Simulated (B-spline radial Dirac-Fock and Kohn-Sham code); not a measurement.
**Compton profile of Bh⁶⁷⁺**

System: Bh⁶⁷⁺, [Kr] 4d4 (predicted ground configuration).

Input file task.json (cfg lists n, l and occupation; rrms is the nuclear radius in fm):

```json
{"items": [{
  "Z": 107,
  "q": 67,
  "cfg": [[1, 0, 2], [2, 0, 2], [2, 1, 6], [3, 0, 2], [3, 1, 6], [3, 2, 10], [4, 0, 2], [4, 1, 6], [4, 2, 4]],
  "A": 270,
  "rrms": 5.9733,
  "do": ["scatter"],
  "s": [0.0, 0.08, 0.1, 0.12, 0.16, 0.19, 0.24, 0.3, 0.37, 0.46, 0.57, 0.71, 0.88, 1.1, 1.37, 1.7, 2.11, 2.63, 3.26, 4.06, 5.04, 6.27, 7.79],
  "pz": [0, 0.1, 0.14, 0.2, 0.29, 0.42, 0.6, 0.85, 1.2, 1.7, 2.5, 3.5, 5.1, 7.2, 10.0, 15.0, 21.0, 30.0, 43.0, 61.0, 88.0],
  "hv_scatter": [1000, 2000, 10000, 17479.3, 50000, 100000, 200000, 500000]
}]}
```

Command: `python xray_run.py task.json out`

These are calculated numbers from a B-spline atomic structure program; the model is the impulse approximation on configuration-average Dirac-Fock orbitals. pz is in atomic units of momentum; subshell profiles are per electron, for a selection of subshells; open shells are spread over both j values by their weights.

| pz | J total | J 2s1/2 | J 2p1/2 | J 3p1/2 | J 4d5/2 |
| --- | --- | --- | --- | --- | --- |
| 0 | 1.226 | 0.0209 | 0.00976 | 0.0262 | 0.0408 |
| 0.85 | 1.221 | 0.0209 | 0.00976 | 0.0262 | 0.0408 |
| 1.2 | 1.217 | 0.0208 | 0.00976 | 0.0262 | 0.0408 |
| 1.7 | 1.207 | 0.0208 | 0.00976 | 0.0262 | 0.0408 |
| 2.5 | 1.183 | 0.0206 | 0.00976 | 0.0261 | 0.0407 |
| 3.5 | 1.141 | 0.0204 | 0.00976 | 0.0261 | 0.0406 |
| 5.1 | 1.045 | 0.0199 | 0.00975 | 0.0258 | 0.0396 |
| 7.2 | 0.8849 | 0.0190 | 0.00974 | 0.0249 | 0.0351 |
| 10 | 0.6798 | 0.0174 | 0.00970 | 0.0225 | 0.0234 |
| 15 | 0.4491 | 0.0139 | 0.00951 | 0.0154 | 0.00609 |
| 21 | 0.2890 | 0.00952 | 0.00899 | 0.00709 | 0.00268 |
| 30 | 0.1490 | 0.00454 | 0.00762 | 0.00168 | 0.00202 |
| 43 | 0.06577 | 0.00129 | 0.00519 | 0.000927 | 0.000551 |
| 61 | 0.02658 | 0.000489 | 0.00261 | 0.000717 | 7.33e-05 |
| 88 | 0.01009 | 0.000450 | 0.000897 | 0.000281 | 5.35e-06 |

J(0) = 1.226. The 4p3/2 subshell gives the largest part, 18 %.

Mean momentum ⟨p⟩ by subshell (a.u.): 1s1/2 155, 2s1/2 54.9, 2p1/2 70.1, 2p3/2 49.6, 3s1/2 26.5, 3p1/2 31.4, 3p3/2 25.4, 3d3/2 30.3, 3d5/2 28.8, 4s1/2 15.8, 4p1/2 17.7, 4p3/2 15.5, 4d3/2 17.6, 4d5/2 17.0.
